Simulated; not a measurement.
The cobalt ion Co24+, configuration [He] 2s1. All-electron calculation, non-relativistic Kohn-Sham, r2SCAN, spin-polarised, spherical densities, point nucleus; open shells are filled with parallel spins first; meta-GGA in the generalised Kohn-Sham scheme. Program: a radial shooting solver on a logarithmic mesh with Libxc functionals.

Normalised radial functions P(r) = r R(r), r in bohr:

r         1s down
0.006127   1.4382
0.007604   1.7152
0.009437   2.0262
0.01171    2.3652
0.01454    2.7206
0.01804    3.0728
0.02239    3.3931
0.02779    3.6435
0.03449    3.7793
0.0428     3.7559
0.05312    3.5399
0.06593    3.1245
0.08183    2.5427
0.1016     1.8710
0.126      1.2152
0.1564     0.6763
0.1942     0.3107
0.241      0.1126
0.2991     0.0304
0.3712     0.0057
0.4606     0.0007
0.5717     0.0000
0.7096     0.0000
0.8806     0.0000
1.093      0.0000
1.356      0.0000
1.684      0.0000

1s down: eigenvalue -9168.2 eV, 0 radial nodes, <r> = 0.0564 bohr, 90 % of the charge inside 0.100 bohr.

The calculation behind this took 0.05 s on one thread (processor not recorded).
